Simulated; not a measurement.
Isolated molecules relaxed with PBE0-D4/def2-TZVP; ΔE leaves out vibrations. CCSD(T)/CBS adds triple-zeta CCSD(T) − MP2 to the extrapolated MP2 energy (def2 sets, frozen cores). Functionals use def2-TZVPP. B3LYP here is the variant with VWN-RPA as its local correlation; programs differ in this. Elements past krypton have def2 core potentials. For Ta outer-core shells are correlated without core-valence functions, which leaves a few kJ/mol of doubt a bond. One conformer a species, not always the lowest.

`C[O][Ta]([OH])([OH])([F])[F]` + `N[SiH](S)Cl` → `CN[SiH](S)Cl` + `[OH][Ta]([OH])([OH])([F])[F]`  (substitution at a C–O bond)

`C[O][Ta]([OH])([OH])([F])[F]`:

Cartesian coordinates in Å:
```
C -0.603 1.334 -1.708
O -0.363 0.655 -0.520
Ta 0.079 -0.388 0.951
O -0.689 -1.943 0.153
O 1.940 -0.037 0.714
F -0.919 0.629 2.174
F 0.600 -1.535 2.403
H -1.085 0.665 -2.426
H 0.341 1.691 -2.129
H -1.258 2.190 -1.522
H -0.610 -2.781 0.616
H 2.567 -0.479 1.294
```

`N[SiH](S)Cl`:

Z-matrix (Å, degrees):
```
Si
S 1 2.123
Cl 1 2.069 2 107.8
N 1 1.694 2 105.5 3 124.8
H 1 1.477 2 115.1 3 -116.6
H 2 1.343 1 94.3 3 27.8
H 4 1.007 1 120.7 2 158.7
H 4 1.007 1 121.2 2 -50.3
```

`CN[SiH](S)Cl`:

Z-matrix (Å, degrees):
```
C
N 1 1.450
H 1 1.093 2 110.9
H 1 1.095 2 112.6 3 121.8
H 1 1.091 2 109.4 3 -118.4
Si 2 1.691 1 126.2 3 142.8
H 2 1.008 1 114.1 3 -57.6
Cl 6 2.072 2 115.4 1 63.8
S 6 2.127 2 107.2 1 -55.2
H 6 1.477 2 107.0 1 -178.7
H 9 1.343 6 94.5 2 150.3
```

`[OH][Ta]([OH])([OH])([F])[F]`:

Cartesian coordinates in Å:
```
O 0.017 -0.926 1.517
Ta 0.231 -0.085 -0.178
O 0.880 1.485 0.595
O -1.251 0.817 -0.962
F 1.777 -0.399 -1.190
F -0.502 -1.690 -0.932
H -0.371 -1.804 1.559
H 1.127 2.292 1.037
H -1.908 0.309 -1.445
```

```json
{"level": "PBE-D4", "ΔE (kJ/mol)": "2.8", "difference from CCSD(T)/CBS": "1.9"}
{"level": "r2SCAN-D4", "ΔE (kJ/mol)": "4.3", "difference from CCSD(T)/CBS": "3.4"}
{"level": "PBE0-D4", "ΔE (kJ/mol)": "0.8", "difference from CCSD(T)/CBS": "-0.1"}
{"level": "B3LYP-D4", "ΔE (kJ/mol)": "3.9", "difference from CCSD(T)/CBS": "3.0"}
{"level": "ωB97X-V", "ΔE (kJ/mol)": "1.4", "difference from CCSD(T)/CBS": "0.5"}
{"level": "ωB97M-V", "ΔE (kJ/mol)": "-0.1", "difference from CCSD(T)/CBS": "-1.0"}
{"level": "B2PLYP", "ΔE (kJ/mol)": "7.1", "difference from CCSD(T)/CBS": "6.2"}
{"level": "PBE", "ΔE (kJ/mol)": "5.8", "difference from CCSD(T)/CBS": "4.9"}
{"level": "r2SCAN", "ΔE (kJ/mol)": "5.0", "difference from CCSD(T)/CBS": "4.1"}
{"level": "PBE0", "ΔE (kJ/mol)": "3.4", "difference from CCSD(T)/CBS": "2.5"}
{"level": "B3LYP", "ΔE (kJ/mol)": "8.8", "difference from CCSD(T)/CBS": "7.9"}
{"level": "HF/def2-TZVPP", "ΔE (kJ/mol)": "8.0", "difference from CCSD(T)/CBS": "7.1"}
{"level": "MP2/def2-TZVPP", "ΔE (kJ/mol)": "2.5", "difference from CCSD(T)/CBS": "1.6"}
{"level": "SCS-MP2/def2-TZVPP", "ΔE (kJ/mol)": "4.6", "difference from CCSD(T)/CBS": "3.7"}
{"level": "CCSD/def2-TZVPP", "ΔE (kJ/mol)": "3.7", "difference from CCSD(T)/CBS": "2.8"}
{"level": "CCSD(T)/def2-TZVPP", "ΔE (kJ/mol)": "4.2", "difference from CCSD(T)/CBS": "3.3"}
{"level": "HF/def2-QZVPP", "ΔE (kJ/mol)": "8.3", "difference from CCSD(T)/CBS": "7.4"}
{"level": "MP2/def2-QZVPP", "ΔE (kJ/mol)": "0.7", "difference from CCSD(T)/CBS": "-0.2"}
{"level": "SCS-MP2/def2-QZVPP", "ΔE (kJ/mol)": "2.8", "difference from CCSD(T)/CBS": "1.9"}
{"level": "HF/CBS(def2)", "ΔE (kJ/mol)": "8.3", "difference from CCSD(T)/CBS": "7.4"}
{"level": "MP2/CBS(def2)", "ΔE (kJ/mol)": "-0.8", "difference from CCSD(T)/CBS": "-1.7"}
{"level": "CCSD/CBS(def2)", "ΔE (kJ/mol)": "0.5", "difference from CCSD(T)/CBS": "-0.4"}
{"level": "CCSD(T)/CBS", "ΔE (kJ/mol)": "0.9", "difference from CCSD(T)/CBS": "0"}
```

Largest T1 diagnostic among the species: 0.018.

In def2-TZVPP, CCSD(T) changes the Hartree–Fock value by −3.8 kJ/mol (the triples alone add +0.5 kJ/mol) and MP2 changes it by −5.6 kJ/mol. The D4 term adds −4.9 kJ/mol with B3LYP and −2.6 kJ/mol with PBE0; it sums over pairs of atoms, weighted by their polarisabilities, and B3LYP, whose exchange is more repulsive, gets the larger term.

CCSD(T)/CBS has its own doubt, a few kJ/mol and more with outer-core shells, so smaller differences from it don't rank the levels.

Wall-clock times of runs on species here (8 to 12 atoms): PBE-D4/def2-TZVPP single point (4 runs), 2.5 to 4.6 s each on 2 to 4 threads, plus one NVIDIA H100 GPU for one of the runs; B3LYP-D4/def2-TZVPP single point (4 runs), 2.3 to 9 s each on 2 to 4 threads, plus one NVIDIA H100 GPU for one of the runs; wB97X-V/def2-TZVPP single point (4 runs), 2.9 to 12 s each on 2 to 4 threads, plus one NVIDIA H100 GPU for one of the runs; MP2/def2-QZVPP single point (4 runs), 3.5 to 26 s each on 2 to 4 threads, plus one NVIDIA H100 GPU for 2 of the runs; PBE0-D4/def2-TZVP relaxation (4 runs), 19 to 45 s each on 2 to 4 threads, plus one NVIDIA H100 GPU for 2 of the runs; PBE0-D4/def2-TZVP vibrational analysis, 2 min on 2 threads. They ran on various AMD EPYC and Arm Neoverse processors. The hosts and some GPUs were shared, so the times are rough. The program was a development build.
